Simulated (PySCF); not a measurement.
Dipole polarisabilities along group 16

Calculated with PySCF 2.14 for the ground configurations, without spin-orbit coupling: coupled response for Hartree-Fock and DFT, finite fields for MP2 and CCSD(T), with O 1s2; S [Ne]; Se [Ar] 3d10; Te [Kr] 4d10; Po [Xe] 4f14 5d10 frozen. Mean α in bohr³, C₆ of like pairs in atomic units.

| species | α UHF | α PBE | α PBE0 | α MP2 | α CCSD(T) | α recommended (Schwerdtfeger and Nagle) | C₆ UHF | C₆ PBE | C₆ PBE0 |
| --- | --- | --- | --- | --- | --- | --- | --- | --- | --- |
| O [He] 2s2 2p4 (x2c-TZVPPall with one added diffuse shell each of s, p, d type, spin-free X2C) | 4.694 | 5.663 | 5.289 | 5.033 | 5.108 | 5.3 ± 0.2 | 13.73 | 17.43 | 16.01 |
| S [Ne] 3s2 3p4 (x2c-TZVPPall with one added diffuse shell each of s, p, d type, spin-free X2C) | 19.03 | 20.71 | 19.91 | 19.19 | 19.16 | 19.4 ± 0.1 | 130.1 | 144.0 | 137.1 |
| Se [Ar] 3d10 4s2 4p4 (x2c-TZVPPall with one added diffuse shell each of s, p, d type, spin-free X2C) | 25.01 | 27.47 | 26.28 | 25.23 | 25.25 | 28.9 ± 1 | 206.4 | 230.6 | 218.4 |
| Te [Kr] 4d10 5s2 5p4 (x2c-TZVPPall with one added diffuse shell each of s, p, d, f type, spin-free X2C) | 37.46 | 40.73 | 38.94 | 38.25 | 38.34 | 38 ± 4 | 409.8 | 448.6 | 426.5 |
| Po [Xe] 4f14 5d10 6s2 6p4 (x2c-TZVPPall with one added diffuse shell each of s, p, d, f type, spin-free X2C) | 43.98 | 48.14 | 45.98 | 45.13 | 45.35 | 44 ± 4 | 539.8 | 597.9 | 566.4 |

Hartree-Fock lacks correlation. MP2 and CCSD(T) carry the error of the frozen core. All values carry a basis error, and heavy open shells lack spin-orbit coupling.
